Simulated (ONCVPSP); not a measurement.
**Before and after: ONCV potential for Th**

* Element: thorium (Th)
* Generator: ONCVPSP 4.0.1
* Type: optimised norm-conserving Vanderbilt (ONCV)
* Functional: PBEsol
* Relativity: fully relativistic
* Frozen core: [Xe] 4f14 5d10
* Valence charge: 12
* Reference configuration: 6s2 6p6 6d2 7s1.5 (charge +0.5)
* Partial waves: 6s+7s: rc 2.75 bohr, ncon 3, nbas 6, qcut 5.4 1/bohr, 3 projectors, debl 3.2 Ha; 6p: rc 2.85 bohr, ncon 3, nbas 6, qcut 5.7 1/bohr, 2 projectors, debl 3.9 Ha; 6d: rc 3.80 bohr, ncon 5, nbas 10, qcut 4.6 1/bohr, 1 projector; f scattering state at 0.28 Ha: rc 3.45 bohr, ncon 4, nbas 7, qcut 3.1 1/bohr, 2 projectors, debl 2.9 Ha
* Local potential: polynomial inside 2.45 bohr (lpopt 2, dvloc0 2 Ha)
* Core correction: Teter function, fcfact 4.25, rcfact 1.1

Open shells are filled in proportion to 2j + 1.

In the f channel the program set the typed energies aside and used -0.231, 2.669 Ha (j = l + 1/2; the other j can differ).

Change: p: qcut 4.

Cutoffs: the cutoffs (Ha) at which the residual kinetic energy of the hardest occupied pseudo-wave falls to 1 and 0.1 mHa per electron; they do not see the model core or the augmentation charge, which bear on the density cutoff. Errors are all-electron minus pseudo energies relative to the spin-unpolarised reference configuration.

Question: Predict the effect on cutoff, ghosts and configuration errors.

Answer: The potential gets neither clearly harder nor softer (8.2 Ha and 10 Ha → 8.0 Ha and 10 Ha); the s channel sets the loose cutoff, while the largest relative change is in p, which becomes softer; of the 4 tests that both files solve, the error grows in 1 and shrinks in 0 by more than 15 % and 0.3 meV (median size 3.4 → 3.1 meV); neither file shows a bound ghost.

| quantity | base | changed |
| --- | --- | --- |
| cutoff, loose | 8.2 Ha | 8.0 Ha |
| cutoff, tight | 10 Ha | 10 Ha |
| loose cutoff by channel | s 8.0 Ha, p 8.2 Ha, d 4.8 Ha | s 8.0 Ha, p 5.3 Ha, d 4.8 Ha |
| bound ghosts | none | none |
| GHOST(+) flags under 300 eV | f5/2 at 235.7 eV, f7/2 at 236.3 eV | f5/2 at 235.7 eV, f7/2 at 236.3 eV |
| error for 6s2 6p6 6d2 7s2, meV [ΔE -2.83 eV] | -0.4 | -0.4 |
| error for 6s2 6p6 6d2 7s1, meV [ΔE 4.10 eV] | -0.5 | -0.5 |
| error for 6s2 6p6 6d2 7s0, meV [ΔE 16.30 eV] | -6.3 | -5.7 |
| error for 6s2 6p6 6d2 7s1 7p1, meV [ΔE 0.40 eV] | -21 | +50 |
| s: phases at 2.78 bohr within 0.05 rad from the reference energy up to (Ha; the scan ends near 5) | to the end of the scan | to the end of the scan |
| p3/2: phases at 2.89 bohr within 0.05 rad from the reference energy up to (Ha; the scan ends near 5) | 0.1 | 0.5 |
| p1/2: phases at 2.89 bohr within 0.05 rad from the reference energy up to (Ha; the scan ends near 5) | -0.1 | -0.3 |
| d5/2: phases at 3.85 bohr within 0.05 rad from the reference energy up to (Ha; the scan ends near 5) | 0.5 | 0.5 |
| d3/2: phases at 3.85 bohr within 0.05 rad from the reference energy up to (Ha; the scan ends near 5) | 2.5 | 2.5 |
| f7/2: phases at 3.49 bohr within 0.05 rad from the reference energy up to (Ha; the scan ends near 5) | -0.2 | -0.2 |
| f5/2: phases at 3.49 bohr within 0.05 rad from the reference energy up to (Ha; the scan ends near 5) | -0.2 | -0.2 |
| rms error of d²Exc/dni dnj with the model core, mHa | 4.12 | 4.15 |

Base: The cutoffs count occupied waves only; projector 2 of the f channel, the hardest unoccupied one, needs 24 Ha at the loose tolerance. Changed file: The cutoffs count occupied waves only; projector 2 of the f channel, the hardest unoccupied one, needs 24 Ha at the loose tolerance.

Two timed runs behind this took 10 s of wall time each, on one thread (processor not recorded).
